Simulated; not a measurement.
All-electron atom: the europium ion Eu+ in [Xe] 4f7 6s1 (the NIST ground configuration). All-electron calculation, scalar-relativistic Kohn-Sham, PW91, spin-polarised, spherical densities, point nucleus; open shells are filled with parallel spins first (spin-orbit coupling, left out, can overturn this in heavy ions). Program: a radial shooting solver on a logarithmic mesh with Libxc functionals.

Local quantities along the radius. ELF = 1/(1 + alpha^2) is the electron localisation function; alpha = (tau - tau_W)/tau_unif compares the Pauli kinetic energy density with that of the uniform gas (summed over spins); -r V(r) is the screened charge that the Kohn-Sham potential of spin up presents (atomic units); 4 pi r^2 rho is in e/bohr; r v_xc is r times the local exchange-correlation potential of spin up (hartree bohr). tau is taken from the large components.

r (bohr)	ELF	alpha	-r V(r)	4 pi r^2 rho	r v_xc
0.002333	0.999	0.02836	62.21	14.72	-0.1790
0.002716	0.999	0.03030	62.07	18.37	-0.1963
0.003162	0.999	0.03283	61.91	22.73	-0.2158
0.003681	0.999	0.03614	61.72	27.88	-0.2374
0.004285	0.998	0.04050	61.50	33.83	-0.2611
0.004989	0.998	0.04630	61.25	40.54	-0.2867
0.005808	0.997	0.05415	60.96	47.88	-0.3142
0.006815	0.996	0.06565	60.61	56.04	-0.3446
0.007934	0.993	0.08122	60.23	63.80	-0.3743
0.009237	0.989	0.1038	59.78	71.05	-0.4041
0.01075	0.981	0.1374	59.28	77.19	-0.4332
0.01252	0.966	0.1890	58.71	81.59	-0.4603
0.01457	0.932	0.2698	58.07	83.74	-0.4845
0.01697	0.864	0.3976	57.34	83.47	-0.5050
0.01975	0.738	0.5954	56.52	81.11	-0.5214
0.02299	0.566	0.8762	55.59	77.65	-0.5346
0.02698	0.404	1.214	54.50	74.60	-0.5472
0.03141	0.330	1.424	53.35	74.26	-0.5633
0.03657	0.346	1.375	52.07	77.95	-0.5963
0.04257	0.445	1.117	50.69	85.92	-0.6586
0.04956	0.587	0.8390	49.17	96.53	-0.7383
0.0577	0.700	0.6550	47.51	106.3	-0.8128
0.06717	0.745	0.5853	45.69	111.2	-0.8682
0.07819	0.713	0.6351	43.73	108.5	-0.8989
0.09103	0.590	0.8334	41.62	99.36	-0.9057
0.1068	0.414	1.191	39.27	88.24	-0.8988
0.1244	0.337	1.403	36.91	83.03	-0.9072
0.1448	0.410	1.199	34.49	86.27	-0.9861
0.1685	0.583	0.8450	32.01	94.20	-1.106
0.1962	0.716	0.6292	29.48	97.77	-1.199
0.2284	0.742	0.5895	26.92	89.57	-1.223
0.2659	0.625	0.7740	24.37	70.70	-1.176
0.3096	0.353	1.353	21.84	50.91	-1.089
0.3604	0.222	1.874	19.33	40.55	-1.030
0.4229	0.382	1.272	16.87	41.85	-1.186
0.4923	0.642	0.7460	14.58	46.86	-1.335
0.5732	0.733	0.6035	12.39	46.63	-1.421
0.6673	0.688	0.6740	10.39	38.99	-1.407
0.7768	0.539	0.9256	8.641	28.21	-1.329
0.9043	0.373	1.296	7.150	19.34	-1.238
1.053	0.333	1.415	5.910	14.17	-1.185
1.226	0.440	1.128	4.900	11.46	-1.181
1.427	0.582	0.8475	4.067	9.328	-1.168
1.674	0.628	0.7695	3.356	6.814	-1.110
1.949	0.543	0.9167	2.825	4.416	-1.010
2.269	0.352	1.358	2.417	2.530	-0.8904
2.642	0.187	2.084	2.118	1.361	-0.7794
3.075	0.159	2.300	1.918	0.7692	-0.7075
3.58	0.297	1.537	1.815	0.4884	-0.6930
4.168	0.603	0.8120	1.710	0.3184	-0.6462
4.852	0.828	0.4558	1.564	0.1864	-0.5354
5.649	0.911	0.3124	1.444	0.09094	-0.4328
6.629	0.932	0.2705	1.434	0.03417	-0.4308
7.717	0.915	0.3041	1.584	0.01053	-0.5833
8.984	0.810	0.4847	1.211	0.002188	-0.2107
10.46	0.461	1.081	1.024	0.0002964	-0.02392

On this mesh the ELF has minima near r = 0.031, 0.12, 0.36, 1.1, 3.1 bohr, which separate the shells, and maxima near 0.067 (0.74), 0.23 (0.74), 0.57 (0.73), 1.7 (0.63), 6.6 (0.93).

Self-consistent cycle (total energy in hartree, residual of the potential): 1: -10843.00523, 5e+00; 2: -10845.05239, 2e+00; 3: -10845.42585, 6e-01; 4: -10845.41178, 3e-01; 5: -10845.43284, 1e-01; 6: -10845.43683, 6e-02; 7: -10845.43761, 2e-02; 8: -10845.43770, 4e-03; 9: -10845.43770, 3e-04; 10: -10845.43770, 3e-05; 11: -10845.43770, 2e-05; 12: -10845.43770, 9e-06; 13: -10845.43770, 5e-07; 14: -10845.43770, 5e-09.

Time and hardware: the run behind this took 0.39 s of wall time on one thread (processor not recorded).
